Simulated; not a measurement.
Reactions of C5H12O (`CC(C)CCO`).

Computed with an electronic-structure code on PBE0-D4/def2-TZVP structures; ΔE is electronic, products minus reactants. CCSD(T)/CBS is the MP2 limit (def2-TZVPP, def2-QZVPP) plus CCSD(T) − MP2 in def2-TZVPP, frozen cores. This one scheme is used for every species. Functionals use def2-TZVPP. For Ge, Se outer-core shells are correlated without core-valence functions, which leaves a few kJ/mol of doubt a bond. Scalar relativity is left out up to krypton. One conformer a species, not always the lowest.

```
                                              reaction  CCSD(T)/CBS(def2) (kcal/mol)
   `CC(C)CCO` + `OC(F)[SeH]` → `COC(F)[SeH]` + `CCCCO`                             ?
`CC(C)CCO` + `O[SiH](O)O` → `OC[Si](O)(O)O` + `CC(C)C`                          -4.3
         `CC(C)CCO` + GeH₄ → `O[CH2][GeH3]` + `CC(C)C`                          -0.7
         `CC(C)CCO` + `N=C=C=O` → `CN=C=C=O` + `CCCCO`                           4.5
                   `CC(C)CCO` + H₂ → propane + ethanol                         -12.8
 `CC(C)CCO` + tert-butanol → `CC(C)COC(C)(C)C` + CH₃OH                          11.4
                  `CC(C)CCO` + NH₃ → `CC(C)CN` + CH₃OH                          11.4
               `CC(C)CCO` + `N=CS` → `CSC=N` + `CCCCO`                             ?
       `CC(C)CCO` + `OB(O)F` → `CC(C)OB(O)F` + ethanol                           7.4
                   `CC(C)CCO` + NH₃ → `NCCO` + propane                             ?
```

Task: Fill in the missing values. (Estimate.)

Result: Computed: `CC(C)CCO` + `OC(F)[SeH]` → `COC(F)[SeH]` + `CCCCO`: +13.5 kcal/mol; `CC(C)CCO` + `N=CS` → `CSC=N` + `CCCCO`: -0.4 kcal/mol; `CC(C)CCO` + NH₃ → `NCCO` + propane: +9.1 kcal/mol.

Largest T1 diagnostic: 0.019, for `N=C=C=O`.

Wall-clock times of runs on species here (2 to 27 atoms): PBE0-D4/def2-TZVPP single point (24 runs), 0.05 to 12 s each on 2 to 4 threads, plus one NVIDIA H100 GPU for 3 of the runs; PBE0-D4/def2-TZVP vibrational analysis (17 runs), 0.15 s to 5.5 min each on 2 to 4 threads. They ran on various AMD EPYC, Arm Neoverse and Intel Xeon processors (where recorded). Some hosts and some GPUs were shared, and the program was a development build.
